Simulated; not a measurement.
H₆Au₃. Charge 0, multiplicity 2. Geometry relaxed at PBE0-D4/def2-SVP.

```tsv
atom	x (Å)	y (Å)	z (Å)
Au1	0.8146	1.3802	-0.2234
Au2	-1.2731	0.2449	-1.4773
Au3	1.5988	-0.2736	1.8293
H4	1.7510	-1.4635	2.8820
H5	-2.5849	-0.8408	-2.0221
H6	-0.3123	1.6546	-1.5700
H7	0.2835	-0.8829	0.9718
H8	-2.2756	-1.2267	-1.3466
H9	1.9980	1.4076	0.9564
```

In the def2 sets Au takes a core potential; there is no spin–orbit coupling. In the doublet, H5 and H8 lie 0.84 Å apart (atoms count from 1), so H2 has formed as a molecule. The relaxation made no stability test and no search for a lower SCF solution. No other spin state of charge 0 was run. Another isomer (doublet) lies 0.24 eV lower at r2SCAN-D4/def2-TZVP; other spin states weren't run for this one.

Task: Estimate the harmonic wavenumbers at UKS PBE0-D4/def2-SVP (unscaled). Is this a minimum?

Result: 9, 113, 127, 169, 194, 197, 245, 271, 384, 527, 550, 631, 879, 958, 1308, 1446, 1524, 1569, 1745, 2092, 3327 cm⁻¹. Yes, no mode is imaginary beyond noise. Zero-point energy 109.3 kJ/mol. Hardware: 4 threads of Arm Neoverse V2 on a shared host. Wall time 2.2 min, peak host memory 0.56 GiB.
